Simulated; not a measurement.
A set of 12 reactions (isomerisation), with CCSD(T)/CBS values in kJ/mol:

| reaction | ΔE |
| --- | --- |
| `C[SiH]1B[SiH2]1` → `[SiH3][SiH]1BC1` | 18.5 |
| `N=CBO` → `B1NCO1` | -21.6 |
| `CNC(=O)[SiH2]Cl` → `N=C(O)C[SiH2]Cl` | -8.6 |
| `C=CCC=O` → `CC1(O)C=C1` | 141.7 |
| `[SiH3][SiH2]OBCl` → `B[SiH](Cl)O[SiH3]` | 42.6 |
| `C#C[SiH](Cl)OC` → `C=C1C[Si]1(O)Cl` | 7.0 |
| `NB1CCO1` → `BNC(C)=O` | 91.5 |
| `C=N[SiH](C)Cl` → `N=C([SiH3])CCl` | 252.9 |
| `[CH3][Al]([OH])[CH2]Cl` → `C[O][AlH][CH2]Cl` | 107.9 |
| `BC1[SiH2]S1` → `BC([SiH3])=S` | 89.4 |
| `C#[C][GeH2][NH2]` → `C1=[N][GeH2][CH2]1` | -7.6 |
| `CC(F)(F)C(F)CF` → `FCCC(F)(F)CF` | 12.0 |

Program: an electronic-structure code. Geometries: PBE0-D4/def2-TZVP. ΔE: electronic, gas phase. CCSD(T)/CBS is the MP2 limit (def2-TZVPP, def2-QZVPP) plus CCSD(T) − MP2 in def2-TZVPP, frozen cores. DFT in def2-TZVPP. B3LYP here is the variant with VWN-RPA as its local correlation; programs differ in this. For Ge outer-core shells are correlated without core-valence functions, which leaves a few kJ/mol of doubt a bond. Scalar relativity is left out up to krypton. Each species was taken in one conformer, which may not be the lowest. Close contacts that the SMILES don't draw, and that count in the energies: Cl···Al 2.60 Å in `[CH3][Al]([OH])[CH2]Cl`; Cl···Al 2.55 Å in `C[O][AlH][CH2]Cl`; S···B 2.10 Å in `BC([SiH3])=S`.

**Question.** Give the mean, mean absolute and largest difference (level minus CCSD(T)/CBS, kJ/mol) for: PBE-D4, PBE0-D4, B3LYP-D4, ωB97X-V, ωB97M-V, B2PLYP, PBE0, HF/def2-TZVPP, MP2/def2-TZVPP, SCS-MP2/def2-TZVPP, CCSD/def2-TZVPP, SCS-MP2/def2-QZVPP, HF/CBS(def2), MP2/CBS(def2). (An estimate is asked.)

**Answer.** The calculation gave: 
| level | mean | mean absolute | largest |
| --- | --- | --- | --- |
| PBE-D4 | -4.9 | 13.3 | -34.3 |
| PBE0-D4 | -4.7 | 11.2 | -31.8 |
| B3LYP-D4 | -0.7 | 6.9 | -16.8 |
| ωB97X-V | -4.5 | 7.9 | -18.1 |
| ωB97M-V | -1.4 | 3.9 | -9.6 |
| B2PLYP | 0.9 | 5.2 | -12.1 |
| PBE0 | -4.6 | 11.0 | -31.2 |
| HF/def2-TZVPP | 1.3 | 17.7 | 36.2 |
| MP2/def2-TZVPP | 1.4 | 3.7 | -6.8 |
| SCS-MP2/def2-TZVPP | 0.9 | 4.0 | 13.8 |
| CCSD/def2-TZVPP | 0.2 | 2.9 | 8.6 |
| SCS-MP2/def2-QZVPP | 1.0 | 4.3 | 13.1 |
| HF/CBS(def2) | 1.1 | 17.9 | 36.9 |
| MP2/CBS(def2) | 1.4 | 6.1 | -13.7 |

The largest T1 diagnostic in the set is 0.020, for `BC([SiH3])=S` (customary mark 0.02).

CCSD(T)/CBS is a level of theory with its own doubt, and the functionals carry their triple-zeta basis error, so these figures describe this set and don't rank the functionals.

Wall times of runs on species here (8 to 14 atoms): PBE-D4/def2-TZVPP single point (24 runs), 0.8 to 17 s each on 2 to 4 threads, plus one NVIDIA H100 GPU for 5 of the runs; wB97X-V/def2-TZVPP single point (24 runs), 1.9 to 25 s each on 2 to 4 threads, plus one NVIDIA H100 GPU for 5 of the runs; MP2/def2-QZVPP single point (24 runs), 4.1 to 46 s each on 2 to 4 threads, plus one NVIDIA H100 GPU for 5 of the runs; PBE0-D4/def2-TZVP vibrational analysis (14 runs), 62 s to 4.8 min each on 2 to 4 threads, plus one NVIDIA H100 GPU for 2 of the runs. They ran on various AMD EPYC, Arm Neoverse and Intel Xeon processors (where recorded). Some hosts and some GPUs were shared, and the program was a development build.
